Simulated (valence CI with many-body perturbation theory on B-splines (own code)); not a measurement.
The numbers below are computed, except where a source is named.
**Cn⁹⁸⁺: input, log and results**

Level of theory: valence CI with perturbative core correlation (CI+MBPT): four valence electrons over a frozen Dirac-Fock core [Ne], a basis of 5 s, 5 p, 4 d, 2 f functions for each j, with the one-electron correlation potential Σ1 (screened to all orders), the two-electron term Σ2, the three-electron term Σ3, Breit, model QED; selected single and double excitations, second order for the rest, scaled by the run's own slope (own B-spline code, finite nucleus).

Command, and the settings that its task file holds:

```sh
python run_cv.py task.json out
```

```
atom Cn  Z=112  mass_number=285  rms_radius_fm=6.0716
core [Ne]
valence 3s2 3p2
avg = 1
basis = S
breit = 1
cap = 20000
capref = 1200
cscale = 1
de = 0.0
dress = 0
eps = 2e-08
extrap = 1
h = 0.27
hh = 1
l2 = 3
lcore = 6
maxit = 60
n2 = 5
natural = 1
nlev = 30
nno = [2, 2, 2, 1, 0]
nroot = 26
nsp = [3, 3, 2, 1, 0]
pt2 = 1
qed = 1
rpa = 1
s1 = 1
s2 = 1
s3 = 1
screen = 1
tol = 2e-05
whole = 1
```

It took 16 s on 1 thread of Arm Neoverse N1 (shared host).

Log. The first blocks belong to the next ion, which gives the ionisation energy. Fields: 2J, parity (1 odd), roots, reference size, generating configurations, candidates as configurations/state functions, variational space P, stored matrix elements, Davidson steps; e2 is the range of second-order energies in hartree. The first line gives the box (bohr), its intervals, the orbitals and the steps of their self-consistent field. Window is the range of levels sought, series limit the energy at which the first omitted orbital would enter, core excitation an estimate of the first excitation out of the core, left out the lowest levels not solved, and shifts from estimates the range by which levels moved from their first estimate, all in cm⁻¹.

```
rmax 0.9 intervals 52 orbitals 27 references ['3s2 3p2', '3s2 3p 3d', '3s 3p3', '3s2 3d2', '3s 3p2 3d'] scf 2 t 0.9
2J=1 par=1 roots 2 ref 37 generators 2 cand 381/547 P 363/530 nnz 0 it 0
2J=1 par=1 roots 2 ref 37 generators 3 cand 181/256 P 394/576 nnz 0 it 0
   second order: generators 5 cand 150/210 e2 -0.00000 -0.00000
reference levels 526, estimated 131, window 53907965 1/cm; series limit 110537165, core excitation 147888746
2J=0 par=0 roots 7 ref 34 generators 8 cand 432/643 P 1626/2586 nnz 5.8e+05 it 4
2J=0 par=0 roots 7 ref 34 generators 11 cand 494/817 P 1716/2739 nnz 6.5e+05 it 4
   second order: generators 18 cand 746/1383 e2 -0.00000 -0.00000
2J=2 par=0 roots 7 ref 65 generators 5 cand 929/4364 P 1198/3997 nnz 1.8e+06 it 5
2J=2 par=0 roots 7 ref 65 generators 6 cand 716/3238 P 1545/5566 nnz 3.3e+06 it 5
   second order: generators 14 cand 639/2484 e2 -0.00001 -0.00000
2J=4 par=0 roots 11 ref 89 generators 10 cand 1308/7304 P 1185/3996 nnz 1.7e+06 it 5
2J=4 par=0 roots 11 ref 89 generators 14 cand 1056/6559 P 1726/7419 nnz 5.7e+06 it 6
   second order: generators 24 cand 768/4380 e2 -0.00001 -0.00000
2J=4 par=1 roots 9 ref 58 generators 10 cand 1299/7246 P 1146/3992 nnz 1.7e+06 it 4
2J=4 par=1 roots 9 ref 58 generators 14 cand 1059/6476 P 1656/6547 nnz 4.3e+06 it 5
   second order: generators 19 cand 549/3921 e2 -0.00001 -0.00000
2J=2 par=1 roots 7 ref 53 generators 9 cand 1147/5078 P 1337/3994 nnz 1.6e+06 it 4
2J=2 par=1 roots 7 ref 53 generators 12 cand 876/4102 P 1666/5327 nnz 2.7e+06 it 4
   second order: generators 17 cand 547/2769 e2 -0.00001 -0.00000
2J=6 par=1 roots 5 ref 43 generators 8 cand 1205/6925 P 1141/3998 nnz 1.8e+06 it 4
2J=6 par=1 roots 5 ref 43 generators 9 cand 963/6177 P 1561/6062 nnz 3.8e+06 it 4
   second order: generators 15 cand 543/4113 e2 -0.00001 -0.00000
2J=6 par=0 roots 5 ref 64 generators 4 cand 1003/6030 P 972/3999 nnz 2e+06 it 5
2J=6 par=0 roots 5 ref 64 generators 4 cand 706/4595 P 1380/6463 nnz 4.9e+06 it 5
   second order: generators 11 cand 697/3656 e2 -0.00001 -0.00000
2J=0 par=1 roots 3 ref 21 generators 5 cand 398/625 P 1488/2294 nnz 0 it 3
2J=0 par=1 roots 3 ref 21 generators 7 cand 590/1015 P 1516/2329 nnz 0 it 4
   second order: generators 9 cand 562/980 e2 -0.00000 -0.00000
2J=8 par=0 roots 2 ref 44 generators 3 cand 725/4330 P 1090/3990 nnz 1.9e+06 it 4
2J=8 par=0 roots 2 ref 44 generators 4 cand 533/3425 P 1253/4973 nnz 3e+06 it 4
   second order: generators 9 cand 616/3058 e2 -0.00001 -0.00001
2J=8 par=1 roots 2 ref 23 generators 4 cand 762/4069 P 1044/3986 nnz 2e+06 it 4
2J=8 par=1 roots 2 ref 23 generators 4 cand 430/2603 P 1150/4556 nnz 2.6e+06 it 4
   second order: generators 6 cand 579/3133 e2 -0.00001 -0.00000
2J=10 par=0 roots 1 ref 17 generators 1 cand 209/991 P 542/1780 nnz 0 it 3
2J=10 par=0 roots 1 ref 17 generators 2 cand 234/897 P 602/2012 nnz 0 it 3
   second order: generators 3 cand 513/2224 e2 -0.00001 -0.00001
left out: unestimated 78230198, estimated 57157579, shifts from estimates -0 to 67
operators 0.6
```

The Davidson iterations converged.

No measured spectrum was set against this ion. As an estimate, large intervals hold to a few tenths of a per cent, small ones and those within an open d or f shell to about a per cent. The start configuration was taken from a lighter ion of the sequence.

| Quantity | Value |
| --- | --- |
| Valence energy | -2918.855 hartree |
| Ionisation energy | 19337 eV |
| Reference configurations for the orbitals | 3s2 3p2, 3s2 3p 3d, 3s 3p3, 3s2 3d2, 3s 3p2 3d |
| Radial orbitals | 27 |
| Box radius | 0.8514 bohr |
| Largest variational space | 7419 |
| Lowest levels | (3s^2 3p1/2^2) J=0 0.00, (3s^2 3p1/2 3p3/2) J=1 219.22, (3s^2 3p1/2 3p3/2) J=2 220.16, (3s 3p1/2^2 3p3/2) J=2 243.53, (3s 3p1/2^2 3p3/2) J=1 246.13, (3s^2 3p1/2 3d3/2) J=2 246.62, (3s^2 3p1/2 3d3/2) J=1 253.61, (3s 3p1/2^2 3d3/2) J=1 271.64, (3s 3p1/2^2 3d3/2) J=2 272.67, (3s^2 3p1/2 3d5/2) J=2 289.27, (3s^2 3p1/2 3d5/2) J=3 289.65, (3s 3p1/2^2 3d5/2) J=3 313.68, (3s 3p1/2^2 3d5/2) J=2 315.66, (3s^2 3p3/2^2) J=2 440.75 Ry |

Levels are named by their leading jj configuration (3d3/2^4 stands for four electrons in 3d with j = 3/2), which in mixed levels can hold well under half, so a name can repeat and another be missing.
